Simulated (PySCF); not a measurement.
Cl$_{5}$OSi$_{2}$, charge +1, singlet, at a GFN2-xTB geometry (a state made from the parent by changing its charge); HF/def2-SVP in PySCF.

Here is a job for PySCF.
```python
from pyscf import gto, scf

mol = gto.M(
    atom='''
Cl    2.52664196   -1.88834712   -0.31133572
Si    1.79144924   -0.10298232   -0.30640423
Cl    2.70840862    1.57627649   -0.56414314
O     0.25529141   -0.00244225   -0.06080890
Si   -1.46914408    0.08758033    0.24516675
Cl   -1.55403747    1.43055866    1.69280066
Cl   -1.90996954   -1.76373290    0.77877591
Cl   -2.15660849    0.65907819   -1.51705088
''',
    basis='def2-svp',
    charge=1,
    verbose=4,
)

mf = scf.RHF(mol)
mf.kernel()
mf.analyze()
```

It wrote (shortened):

```
PySCF version 2.14.0

[INPUT] verbose = 4
[INPUT] num. atoms = 8
[INPUT] num. electrons = 120
[INPUT] charge = 1
[INPUT] spin (= nelec alpha-beta = 2S) = 0
[INPUT] symmetry False subgroup None
[INPUT] Mole.unit = angstrom
[INPUT] Symbol           X                Y                Z      unit          X                Y                Z       unit  Magmom
[INPUT]  1 Cl     2.526641960000  -1.888347120000  -0.311335720000 AA    4.774661319234  -3.568458884911  -0.588339243594 Bohr   0.0
[INPUT]  2 Si     1.791449240000  -0.102982320000  -0.306404230000 AA    3.385348429660  -0.194608380472  -0.579020078108 Bohr   0.0
[INPUT]  3 Cl     2.708408620000   1.576276490000  -0.564143140000 AA    5.118150525211   2.978730862691  -1.066076029652 Bohr   0.0
[INPUT]  4 O      0.255291410000  -0.002442250000  -0.060808900000 AA    0.482430846854  -0.004615183628  -0.114912166936 Bohr   0.0
[INPUT]  5 Si    -1.469144080000   0.087580330000   0.245166750000 AA   -2.776279948726   0.165502837599   0.463298012350 Bohr   0.0
[INPUT]  6 Cl    -1.554037470000   1.430558660000   1.692800660000 AA   -2.936705205612   2.703364072525   3.198929630883 Bohr   0.0
[INPUT]  7 Cl    -1.909969540000  -1.763732900000   0.778775910000 AA   -3.609319336862  -3.332972137885   1.471673182309 Bohr   0.0
[INPUT]  8 Cl    -2.156608490000   0.659078190000  -1.517050880000 AA   -4.075399404012   1.245477273774  -2.866810680230 Bohr   0.0

nuclear repulsion = 1051.54071146801
number of shells = 62
number of NR pGTOs = 276
number of NR cGTOs = 140
basis = def2-svp
ecp = {}

******** <class 'pyscf.scf.hf.RHF'> ********
method = RHF
initial guess = minao
damping factor = 0
level_shift factor = 0
DIIS = <class 'pyscf.scf.diis.CDIIS'>
diis_start_cycle = 1
diis_space = 8
diis_damp = 0
SCF conv_tol = 1e-09
SCF conv_tol_grad = None
SCF max_cycles = 50
direct_scf = True
direct_scf_tol = 1e-13
Set gradient conv threshold to 3.16228e-05
Initial guess from minao.
init E= -2951.10903442469
  HOMO = -0.439549720445499  LUMO = -0.0137035171448066  gap/eV = 11.58787
cycle= 1 E= -2949.12544692187  delta_E= 1.98  |g|= 0.783  |ddm|= 3.31
  HOMO = -0.620327974686763  LUMO = -0.213707167735175  gap/eV = 11.06472
cycle= 2 E= -2949.26361926106  delta_E= -0.138  |g|= 0.405  |ddm|= 1.28
  HOMO = -0.607164819958117  LUMO = -0.144124880328409  gap/eV = 12.59996
cycle= 3 E= -2949.30538122037  delta_E= -0.0418  |g|= 0.0506  |ddm|= 0.441
  HOMO = -0.606010941949356  LUMO = -0.133647350656743  gap/eV = 12.85367
cycle= 4 E= -2949.3062626328  delta_E= -0.000881  |g|= 0.0178  |ddm|= 0.0823
  HOMO = -0.606897050093542  LUMO = -0.136234474531974  gap/eV = 12.80738
cycle= 5 E= -2949.30635709472  delta_E= -9.45e-05  |g|= 0.00532  |ddm|= 0.022
  HOMO = -0.607079795364182  LUMO = -0.136341865429634  gap/eV = 12.80943
cycle= 6 E= -2949.30636809547  delta_E= -1.1e-05  |g|= 0.00147  |ddm|= 0.00705
  HOMO = -0.607136023301347  LUMO = -0.136267657942569  gap/eV = 12.81298
cycle= 7 E= -2949.3063692603  delta_E= -1.16e-06  |g|= 0.000366  |ddm|= 0.00289
  HOMO = -0.607142611548548  LUMO = -0.136265860927724  gap/eV = 12.81321
cycle= 8 E= -2949.30636935316  delta_E= -9.29e-08  |g|= 0.000124  |ddm|= 0.0009
  HOMO = -0.607147786553617  LUMO = -0.13624657116839  gap/eV = 12.81387
cycle= 9 E= -2949.30636936022  delta_E= -7.06e-09  |g|= 2.99e-05  |ddm|= 0.000222
  HOMO = -0.607148497753338  LUMO = -0.136246526535185  gap/eV = 12.81390
cycle= 10 E= -2949.30636936084  delta_E= -6.25e-10  |g|= 7.29e-06  |ddm|= 6.47e-05
  HOMO = -0.607148607605081  LUMO = -0.13624697217002  gap/eV = 12.81389
Extra cycle  E= -2949.30636936087  delta_E= -2.27e-11  |g|= 3.47e-06  |ddm|= 1.23e-05
converged SCF energy = -2949.30636936087
**** SCF Summaries ****
Total Energy =                       -2949.306369360866483
Nuclear Repulsion Energy =            1051.540711468006748
One-electron Energy =                -6156.150226528663552
Two-electron Energy =                 2155.303145699790093
Two-electron Coulomb Energy =         2342.174830871632821
DFT Exchange-Correlation Energy =     -186.871685171842728
HOMO-LUMO gap [eV] =                    12.813886179272755
**** MO energy ****
MO #1   energy= -105.042520395836  occ= 2
MO #2   energy= -105.042444636566  occ= 2
MO #3   energy= -104.958272149965  occ= 2
MO #4   energy= -104.958164881812  occ= 2
MO #5   energy= -104.958051580949  occ= 2
MO #6   energy= -69.1316938780626  occ= 2
MO #7   energy= -69.0724670292655  occ= 2
MO #8   energy= -20.7857977635081  occ= 2
MO #9   energy= -10.8076160943607  occ= 2
MO #10  energy= -10.8075470445383  occ= 2
MO #11  energy= -10.7238775119064  occ= 2
MO #12  energy= -10.7237762449272  occ= 2
MO #13  energy= -10.7236504243648  occ= 2
MO #14  energy= -8.28196680718901  occ= 2
MO #15  energy= -8.28189833567136  occ= 2
MO #16  energy= -8.27886441163408  occ= 2
MO #17  energy= -8.27879409107039  occ= 2
MO #18  energy= -8.27852534138707  occ= 2
MO #19  energy= -8.27845628344778  occ= 2
MO #20  energy= -8.19834828921246  occ= 2
MO #21  energy= -8.19824541357605  occ= 2
MO #22  energy= -8.19811783750148  occ= 2
MO #23  energy= -8.1954198926782   occ= 2
MO #24  energy= -8.19536905914976  occ= 2
MO #25  energy= -8.19532183179231  occ= 2
MO #26  energy= -8.19526914735192  occ= 2
MO #27  energy= -8.19519320655284  occ= 2
MO #28  energy= -8.19514491845363  occ= 2
MO #29  energy= -6.49132748313458  occ= 2
MO #30  energy= -6.42715858846801  occ= 2
MO #31  energy= -4.60329986061746  occ= 2
MO #32  energy= -4.60221251749017  occ= 2
MO #33  energy= -4.60164367528768  occ= 2
MO #34  energy= -4.53897173575867  occ= 2
MO #35  energy= -4.538920271231    occ= 2
MO #36  energy= -4.53865076739556  occ= 2
MO #37  energy= -1.55345311672943  occ= 2
MO #38  energy= -1.36793765734852  occ= 2
MO #39  energy= -1.34340506208588  occ= 2
MO #40  energy= -1.30377852585378  occ= 2
MO #41  energy= -1.26121575189582  occ= 2
MO #42  energy= -1.2606596959475   occ= 2
MO #43  energy= -0.992987809085485 occ= 2
MO #44  energy= -0.864757962102754 occ= 2
MO #45  energy= -0.83385859414696  occ= 2
MO #46  energy= -0.806158307776505 occ= 2
MO #47  energy= -0.804665722015928 occ= 2
MO #48  energy= -0.767400063634962 occ= 2
MO #49  energy= -0.735297945707102 occ= 2
MO #50  energy= -0.725984677517419 occ= 2
MO #51  energy= -0.717909552689695 occ= 2
MO #52  energy= -0.70948268962523  occ= 2
MO #53  energy= -0.706184005759228 occ= 2
MO #54  energy= -0.687405573745169 occ= 2
MO #55  energy= -0.654975516803028 occ= 2
MO #56  energy= -0.647789373978707 occ= 2
MO #57  energy= -0.647309301703428 occ= 2
MO #58  energy= -0.625031488929124 occ= 2
MO #59  energy= -0.624177662097453 occ= 2
MO #60  energy= -0.607148607605081 occ= 2
MO #61  energy= -0.13624697217002  occ= 0
MO #62  energy= -0.112983824345389 occ= 0
MO #63  energy= 0.00100101632245275 occ= 0
MO #64  energy= 0.0107457346212478 occ= 0
MO #65  energy= 0.0536163958182092 occ= 0
MO #66  energy= 0.0804934833194331 occ= 0
MO #67  energy= 0.0873133714354277 occ= 0
MO #68  energy= 0.101009502992978  occ= 0
 ** Mulliken pop on meta-lowdin orthogonal AOs  **
 ** Mulliken pop  **
 ** Mulliken atomic charges  **
charge of    0Cl =     -0.07145
charge of    1Si =      1.39969
charge of    2Cl =     -0.07117
charge of    3O =     -0.85629
charge of    4Si =      1.21103
charge of    5Cl =     -0.20440
charge of    6Cl =     -0.20371
charge of    7Cl =     -0.20369

WARN: System has nonzero charge 1; the dipole moment is origin-dependent.
Location of origin: [0. 0. 0.]

Dipole moment(X, Y, Z, Debye):  5.90465, -0.36446, -0.99515
```
